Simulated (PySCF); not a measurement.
## 15N chemical shifts

One averaged value for each set of equivalent atoms, a single conformation, no solvent model, non-relativistic. GFN2-xTB structure; σ from GIAO-PBE0/pcSseg-1; PySCF.

Shieldings were converted by a linear fit to measured shifts: 15N: δ = -148.07 − 0.921σ (rms 6.3 ppm, 71 shifts vs CH3NO2, solution or neat liquid). A few per cent of atoms miss by over 2 rms, more outside the fitted compound classes.

Q: Give the 15N shifts of `C/C=N/[Si@@H](N)OCC`, `C#C[SiH](N)N`, `C=Nc1cscc1C`.

A: 
```
                                                  compound                      environment  δ (ppm)
[CH3:1]/[CH:2]=[N:3]/[Si@@H:4]([NH2:5])[O:6][CH2:7][CH3:8]               N3: imine nitrogen    -35.2
[CH3:1]/[CH:2]=[N:3]/[Si@@H:4]([NH2:5])[O:6][CH2:7][CH3:8]   N5: nitrogen bonded to Si, 2 H   -373.1
                                              C#C[SiH](N)N  nitrogen bonded to Si, 2 H (×2)   -369.0
                                               C=Nc1cscc1C                   imine nitrogen    -34.0
```

Q: Order these by 15N shift, lowest first.
A. CC#CCCNC
B. C1C[C@H]2CC[C@@H]1N2
C. N#CCCC#CCC=S
D. C=Nc1ccc(S)cc1
E. CSc1ccncc1

A: A (-352.4 ppm, amine nitrogen), B (-313.7 ppm, amine nitrogen), C (-117.3 ppm, nitrile nitrogen), E (-79.4 ppm, pyridine-type ring nitrogen), D (-16.6 ppm, imine nitrogen).

Cost: 8 timed runs behind this (PBE0/pcSseg-1 NMR shielding; inputs of 11 to 20 atoms) took 7.3 to 74 s of wall time each (median 30 s), on one thread of various Arm Neoverse and Intel Xeon processors (where recorded). Some hosts were shared with other jobs, which can slow a run.
